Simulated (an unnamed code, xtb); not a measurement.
## Two isomers of AlFH4NSi

We compare X, `[F][Al][NH][SiH3]`, a doublet, with Y, `[NH2][Al]([F])[SiH2]`, a doublet. Both are isolated molecules in the gas phase, relaxed with PBE0-D3(BJ)/def2-SVP; the shapes shown needn't be the lowest conformers.

X (Å):

```tsv
atom	x (Å)	y (Å)	z (Å)
Al	-0.7099	2.7656	0.5077
F	0.2111	3.4259	-0.7188
N	-0.8672	0.9839	0.5728
Si	-0.1797	-0.2232	-0.4891
H	-1.4354	0.6124	1.3321
H	-1.2365	-1.0481	-1.1569
H	0.6092	0.5011	-1.5260
H	0.7189	-1.1690	0.2464
```

Y (Å):

```yaml
atoms:
  - { symbol: Al, position_ang: [0.5359, -1.0123, 0.4673] }
  - { symbol: F, position_ang: [-0.5319, -2.2949, 0.4310] }
  - { symbol: N, position_ang: [-0.0284, 0.5030, 1.1701] }
  - { symbol: Si, position_ang: [2.7742, -1.3233, -0.2892] }
  - { symbol: H, position_ang: [0.5207, 1.3518, 1.2433] }
  - { symbol: H, position_ang: [-0.9583, 0.6545, 1.5459] }
  - { symbol: H, position_ang: [3.1338, -2.4484, -1.2018] }
  - { symbol: H, position_ang: [3.6410, -0.1338, -0.5510] }
```

Energies in hartree; the thermal terms are from PBE0-D3(BJ)/def2-SVP harmonic frequencies (ideal gas, rigid rotor, one conformer each, 298.15 K, 1 atm) and include the zero-point energy:

|  | X | Y |
| --- | --- | --- |
| E, CCSD(T)/def2-SVP | −687.423114 | −687.409752 |
| E, MP2/def2-SVP | −687.378065 | −687.360334 |
| E, MP2/def2-TZVPP | −687.912871 | −687.891821 |
| zero-point energy | 0.043592 | 0.043542 |
| H(298 K) − E | 0.050889 | 0.051834 |
| G(298 K) − E | 0.012201 | 0.011819 |

**Question.** Correct the CCSD(T) difference for the basis set by the MP2 change, then work out ΔE, ΔE₀, ΔH and ΔG for X → Y in kcal/mol (1 Eh = 627.51 kcal/mol) and the equilibrium ratio [Y]/[X].

**Answer.** 1. Differences Y − X: CCSD(T) +0.013362, MP2 in the small set +0.017731, MP2 in the large set +0.021050 Eh.
2. ΔE = +0.013362 + (+0.021050 − (+0.017731)) = +0.016681 Eh = +10.47 kcal/mol.
3. ΔE₀ = ΔE + ΔZPE = +0.016681 + (−0.000050) Eh = +10.44 kcal/mol.
4. ΔH = ΔE + (+0.000945) Eh = +11.06 kcal/mol.
5. ΔG = ΔE + (−0.000382) Eh = +10.23 kcal/mol, so ΔS = (ΔH − ΔG)/T = +11.7 J/(mol K).
6. kT = 0.9442 mEh, so K = [Y]/[X] = exp(−ΔG/kT) = exp(−17.26) ≈ 3.2 × 10^−8.

Structure X is favoured at this temperature. An error of 1 kcal/mol in ΔG would change K by a factor of 5.4. Mirror images and further conformers aren't counted.

As drawn, Y has 1 Al–Si, 1 N–H in place of 1 N–Si, 1 Si–H.

Other levels gave ΔE = +5.5 (PBE0-D3(BJ)/def2-SVP); +11.2 (HF/def2-SVP); +11.1 (MP2/def2-SVP); +8.4 (CCSD(T)/def2-SVP) kcal/mol. Open shells are spin-unrestricted. The correlated steps freeze 12 core orbitals. Programs: unnamed code.

The unnamed code was a development build.
